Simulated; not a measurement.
Values are calculated unless marked as measured or tabulated.
Trend from Ac to Lr: ionisation energy by Delta-SCF between NIST ground configurations, and size. Code: a radial shooting solver on a logarithmic mesh with Libxc functionals. Model: Dirac Kohn-Sham, LDA (Slater exchange, Perdew-Wang correlation), spin-unpolarised, spherical densities, finite nucleus; open shells fill j = l - 1/2 first; Fermi nuclear charge, rms radius of each element as measured or else 0.836 A^(1/3) + 0.57 fm.

| species | configuration | IE (eV) | NIST (eV) | kind | -e(HOMO) (eV) | outermost | <r> outermost (bohr) |
|---|---|---|---|---|---|---|---|
| Ac | [Rn] 6d1 7s2 | 5.497 | 5.380 | exp. | 2.538 (6d3/2) | 7s1/2 | 4.33 |
| Th | [Rn] 6d2 7s2 | 6.583 | 6.307 | exp. | 3.392 (6d3/2) | 7s1/2 | 4.07 |
| Pa | [Rn] 5f2 6d1 7s2 | 5.810 | 5.9 | semi-emp. | 2.541 (5f5/2) | 7s1/2 | 4.13 |
| U | [Rn] 5f3 6d1 7s2 | 5.852 | 6.194 | exp. | 2.677 (6d3/2) | 7s1/2 | 4.06 |
| Np | [Rn] 5f4 6d1 7s2 | 6.961 | 6.266 | exp. | 2.632 (6d3/2) | 7s1/2 | 3.99 |
| Pu | [Rn] 5f6 7s2 | 6.539 | 6.026 | exp. | 2.248 (5f5/2) | 7s1/2 | 4.10 |
| Am | [Rn] 5f7 7s2 | 6.619 | 5.974 | exp. | 1.799 (5f7/2) | 7s1/2 | 4.04 |
| Cm | [Rn] 5f7 6d1 7s2 | 5.758 | 5.992 | exp. | 2.423 (6d3/2) | 7s1/2 | 3.82 |
| Bk | [Rn] 5f9 7s2 | 6.774 | 6.198 | exp. | 2.793 (5f7/2) | 7s1/2 | 3.94 |
| Cf | [Rn] 5f10 7s2 | 6.850 | 6.282 | exp. | 3.249 (5f7/2) | 7s1/2 | 3.90 |
| Es | [Rn] 5f11 7s2 | 6.928 | 6.368 | exp. | 3.677 (5f7/2) | 7s1/2 | 3.85 |
| Fm | [Rn] 5f12 7s2 | 7.006 | 6.5 | semi-emp. | 4.081 (5f7/2) | 7s1/2 | 3.80 |
| Md | [Rn] 5f13 7s2 | 7.085 | 6.6 | semi-emp. | 4.304 (7s1/2) | 7s1/2 | 3.76 |
| No | [Rn] 5f14 7s2 | 7.166 | 6.626 | exp. | 4.351 (7s1/2) | 7s1/2 | 3.72 |
| Lr | [Rn] 5f14 7s2 7p1 | 4.873 | 4.96 | exp. | 2.505 (7p1/2) | 7p1/2 | 4.44 |

Reference values: NIST Atomic Spectra Database (exp. = measured, semi-emp. = semi-empirical, theory = theoretical value adopted there). Spin polarisation and multiplet splitting are left out, so open shells lie too high by an amount that depends on their filling.

Beside tabulated values, note that spin-unpolarised runs miss the spin-polarisation part of the exchange energy of open shells.

Cost: 30 timed runs behind this took 0.16 to 0.21 s of wall time each (median 0.19 s), on one thread (processor not recorded).
